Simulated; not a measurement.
Born–Oppenheimer molecular dynamics of C3H8F2OSi (15 atoms, charge 0, multiplicity 1). It goes on from the last frame of an earlier run, with new velocities.

Level of theory: RKS B3LYP-D4/STO-3G.

- ensemble: NVT, Langevin thermostat
- time step: 0.5 fs
- steps asked: 250
- set temperature: 500 K
- friction: 0.01 /fs
- masses: H 10 u
- seed: 254461

First frame:

```xyz
15
Properties=species:S:1:pos:R:3
C -0.265 -1.636 0.002
C -0.213 -0.103 -0.222
C 0.597 0.338 -1.499
F -1.598 0.233 -0.523
Si 0.254 0.938 1.393
O -1.228 1.738 1.440
F 1.504 1.994 1.290
H -0.485 -2.161 -0.948
H 0.734 -1.977 0.342
H -0.978 -1.882 0.843
H 0.439 1.423 -1.644
H 0.272 -0.219 -2.393
H 1.669 0.191 -1.359
H 0.509 0.010 2.470
H -1.680 1.378 0.598
```

Q: How far do the bonds stretch over the last three quarters of this one trajectory? (Pairs bonded in most of those frames.)

A: 
| bond | mean (Å) | spread (Å) | shortest | longest |
| --- | --- | --- | --- | --- |
| C1–C2 | 1.572 | 0.039 | 1.50 | 1.65 |
| C1–H8 | 1.104 | 0.027 | 1.04 | 1.16 |
| C1–H9 | 1.102 | 0.026 | 1.06 | 1.16 |
| C1–H10 | 1.108 | 0.035 | 1.03 | 1.17 |
| C2–C3 | 1.574 | 0.027 | 1.51 | 1.62 |
| C2–F4 | 1.441 | 0.023 | 1.40 | 1.49 |
| C2–Si5 | 1.942 | 0.051 | 1.84 | 2.04 |
| C3–H11 | 1.103 | 0.021 | 1.07 | 1.14 |
| C3–H12 | 1.105 | 0.027 | 1.04 | 1.14 |
| C3–H13 | 1.103 | 0.027 | 1.05 | 1.16 |
| Si5–O6 | 1.701 | 0.040 | 1.64 | 1.78 |
| Si5–F7 | 1.637 | 0.026 | 1.60 | 1.69 |
| Si5–H14 | 1.462 | 0.025 | 1.41 | 1.52 |
| O6–H15 | 1.041 | 0.029 | 0.97 | 1.10 |

Mean temperature of the second half: 400 K. The mean temperature of the second half is 20 % below the set value. A run of 0.12 ps of so small a system gives no equilibrium averages. Limits of this set-up: minimal basis.

The run took 17 min on 1 thread of Arm Neoverse V1, on a shared host, peak memory 0.13 GiB.
